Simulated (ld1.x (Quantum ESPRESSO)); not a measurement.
**plutonium: TM pseudisation with PBE, scalar-relativistic reference atom.**

ld1.x (Quantum ESPRESSO) 7.5 input, shortened:

```
&input
   title='Pu', zed=94., rel=1, dft='PBE', iswitch=3,
   config='[Rn] 5f6 6d0 7s0.5 7p0'
 /
 &inputp
   pseudotype=2, tm=.true., lloc=0,
   nlcc=.true., new_core_ps=.true., rcore=1.10
 /
4
6P  2  1   6.00   0.00  2.40  2.40  0.0
6D  3  2   0.00   0.00  2.30  2.30  0.0
5F  4  3   6.00   0.00  1.80  1.80  0.0
6S  1  0   2.00   0.00  2.25  2.25  0.0
 &test
   configts(1)='5f6 6s2 6p6 6d0 7s0.5 7p0'
 /
```

Occupied shells without a wave of their own: 7s. They enter only through the test configuration that unscreens the potential, and ld1.x also counts them in the model core charge.

All-electron outer shells of the reference configuration (PBE, scalar-relativistic, ld1.x):

```json
{"shell": "5p", "level (eV)": "-232.54", "outermost node (bohr)": "0.39", "outermost maximum (bohr)": "0.67"}
{"shell": "5d", "level (eV)": "-115.53", "outermost node (bohr)": "0.41", "outermost maximum (bohr)": "0.76"}
{"shell": "6s", "level (eV)": "-58.71", "outermost node (bohr)": "0.75", "outermost maximum (bohr)": "1.29"}
{"shell": "6p", "level (eV)": "-32.07", "outermost node (bohr)": "0.85", "outermost maximum (bohr)": "1.56"}
{"shell": "7s", "level (eV)": "-11.71", "outermost node (bohr)": "1.68", "outermost maximum (bohr)": "3.22"}
{"shell": "5f", "level (eV)": "-11.56", "outermost node (bohr)": "0.42", "outermost maximum (bohr)": "0.99"}
{"shell": "6d", "level (eV)": "-9.89", "outermost node (bohr)": "1.03", "outermost maximum (bohr)": "2.33"}
{"shell": "7p", "level (eV)": "-7.38", "outermost node (bohr)": "2.13", "outermost maximum (bohr)": "4.29"}
```

What the tests gave:

| Quantity | Value |
| --- | --- |
| Cutoffs needed | 100 Ry and 110 Ry (the cutoffs (Ry, on a coarse ladder) from which the occupation-weighted sum of valence levels, in a spherical-Bessel basis at the reference potential, stays within 10 and 1 mRy of its value at 400 Ry) |
| Ghost test | no extra level below or beside the all-electron valence levels (p, d, f, s tested) (spherical-Bessel basis up to 400 Ry, 20 bohr box) |
| Largest excitation error | +2361 meV (all-electron minus pseudo) for 5f5 6s2 6p6 6d1 7s2 7p0, out of 7 test configurations |

The potential misses its own reference levels by up to 1.8 eV, so it is not fit for use. ld1.x takes every shell without a wave as core, so the model core holds the 7s electrons as well and exchange and correlation see them twice. This cancels in the reference configuration, but the file is broken for other ones, and its errors say nothing about a proper core correction.

Generation and tests took about 3.2 s on one core of a shared server CPU.
